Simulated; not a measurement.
The mean radii <r> (bohr) of the occupied orbitals of an atom or ion are listed with their occupations. Calculated with a radial shooting solver on a logarithmic mesh with Libxc functionals: Dirac Kohn-Sham, PBE, spin-unpolarised, spherical densities, finite nucleus; Fermi nuclear charge, rms radius of each element as measured or else 0.836 A^(1/3) + 0.57 fm.

| orbital | occ. | <r> |
|---|---|---|
| 1s1/2 | 2 | 0.01344 |
| 2s1/2 | 2 | 0.05561 |
| 2p1/2 | 2 | 0.04494 |
| 2p3/2 | 4 | 0.05530 |
| 3s1/2 | 2 | 0.1441 |
| 3p1/2 | 2 | 0.1352 |
| 3p3/2 | 4 | 0.1534 |
| 3d3/2 | 4 | 0.1321 |
| 3d5/2 | 6 | 0.1375 |
| 4s1/2 | 2 | 0.2996 |
| 4p1/2 | 2 | 0.2957 |
| 4p3/2 | 4 | 0.3252 |
| 4d3/2 | 4 | 0.3146 |
| 4d5/2 | 6 | 0.3228 |
| 4f5/2 | 3 | 0.2955 |

Name the element and its charge. Open shells, if any, fill j = l - 1/2 first.

Answer. Z = 93, neptunium, charge +44: Np44+ in [Kr] 4d10 4f3. The 1s radius gives Z: for a bare nucleus <r> = (2 gamma + 1)/(2Z) with gamma = sqrt(1 - (Z/c)^2), 0.01327 bohr for Z = 93, and screening makes it slightly larger (0.01344 here). The occupations add up to 49, and the charge is Z minus that.

The calculation behind this took 0.12 s (wall time) on one thread (processor not recorded).
